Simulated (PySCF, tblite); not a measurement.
One entry of a table of gas-phase calculations, keyed by method. Lists by class give the value and the number of equivalent atoms.

```json
{
 "formula": "C5H7ClO",
 "smiles": "ClCC1=CCOC1",
 "inchi": "InChI=1S/C5H7ClO/c6-3-5-1-2-7-4-5/h1H,2-4H2",
 "charge": 0,
 "multiplicity": 1,
 "geometry_level": "GFN2-xTB",
 "atoms_angstrom": [
  ["Cl", 2.508, 0.753, 1.448],
  ["C", 1.915, -0.044, -0.054],
  ["C", 0.434, -0.06, -0.059],
  ["C", -0.388, -1.087, 0.109],
  ["C", -1.805, -0.616, 0.039],
  ["O", -1.732, 0.775, -0.233],
  ["C", -0.378, 1.195, -0.234],
  ["H", 2.327, -1.052, -0.057],
  ["H", 2.316, 0.54, -0.883],
  ["H", -0.134, -2.117, 0.267],
  ["H", -2.371, -1.113, -0.76],
  ["H", -2.335, -0.784, 0.989],
  ["H", -0.201, 1.904, 0.588],
  ["H", -0.157, 1.704, -1.181]
 ],
 "electronic_structure_code": "PySCF",
 "results": {
  "GFN2-xTB geometry": {
   "point_group": "C1",
   "rotational_constants_GHz": [5.487, 1.198, 1.1]
  },
  "PBE0/pcSseg-1 ground state and GIAO shieldings, non-relativistic": {
   "dipole_D": 2.38,
   "homo_eV": -6.93,
   "lumo_eV": -0.5,
   "shift_vs_computed_TMS_C_by_class_ppm": [
    [145.1, 1],
    [134.9, 1],
    [82.5, 1],
    [81.6, 1],
    [45.1, 1]
   ],
   "shift_vs_computed_TMS_H_by_class_ppm": [
    [6.0, 1],
    [5.1, 2],
    [5.08, 2],
    [4.3, 2]
   ],
   "shielding_other_nuclei_by_class_ppm": [
    ["O", 311.1, 1],
    ["Cl", 823.4, 1]
   ],
   "charges_hirshfeld_e_by_atom": [-0.08, -0.03, -0.01, -0.05, 0.0, -0.16, 0.0, 0.06, 0.05, 0.06, 0.04, 0.04, 0.03, 0.04]
  },
  "GFN2-xTB harmonic vibrations, gas phase": {
   "strongest_ir_bands_cm-1_km_per_mol_modes": [
    [952.8, 24.5, 1],
    [1091.3, 58.5, 1],
    [2846.1, 39.6, 1],
    [2854.8, 43.0, 1],
    [2893.6, 61.8, 1],
    [2897.8, 39.3, 1]
   ],
   "zpe_kcal_per_mol": 67.7
  }
 }
}
```

 The zero-point energy, half the sum of the 36 harmonic wavenumbers, equals 23660 cm⁻¹ or 283 kJ/mol. With B = h/(8π²I), that is 505.379 GHz u Å² over I, the principal moments of inertia are 92.1, 421.8 and 459.6 u Å² (most abundant isotopes). The rotational constants make it an asymmetric top with κ = (2B − A − C)/(A − C) = -0.96, nearer the prolate limit (−1).

 NMR classes are plain means over equivalent atoms (diastereotopic ones count apart unless rotation or inversion swaps them), as if these changed places fast; in this geometry the members of some classes differ.

Shape of the structure used: `[Cl:1][CH2:2][C:3]1=[CH:4][CH2:5][O:6][CH2:7]1`: Cl1–C2–C3–C4 -108°.

One conformer stands for the species.

Cost: one of the runs behind this, the PBE0/pcSseg-1 NMR shielding run (14 atoms in its input), took 9.6 s of wall time on one thread (processor not recorded).
